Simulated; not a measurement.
Ag(IH)I (C₃H₄AgIN₂). Charge 0, multiplicity 1. Geometry PBE-D4/def2-SVP, basis def2-TZVP.

```tsv
run	HOMO (eV)	LUMO (eV)
A	-4.76	-1.79
B	-5.00	-1.63
C	-5.76	-0.87
D	-5.93	-0.78
```

In the def2 sets Ag, I take a core potential; there is no spin–orbit coupling.

Task: The runs used PBE, PBE0, r2SCAN, r2SCAN0. Estimate which is which.

Result: A PBE (0 % exact exchange); B r2SCAN (0 % exact exchange); C PBE0 (25 % exact exchange); D r2SCAN0 (25 % exact exchange). Exact exchange lowers occupied and raises empty levels; among semilocal functionals meta-GGAs tend to open the gap a little, and such runs are hard to tell apart. The gap grows from 2.97 eV (PBE) to 5.16 eV (r2SCAN0).

Run times: 4 timed runs behind this (inputs of 11 atoms) took 2.1 to 4.2 s of wall time each, on 4 threads of Intel Xeon 6975P-C. The hosts were shared, so the times are rough. The program was a development build.
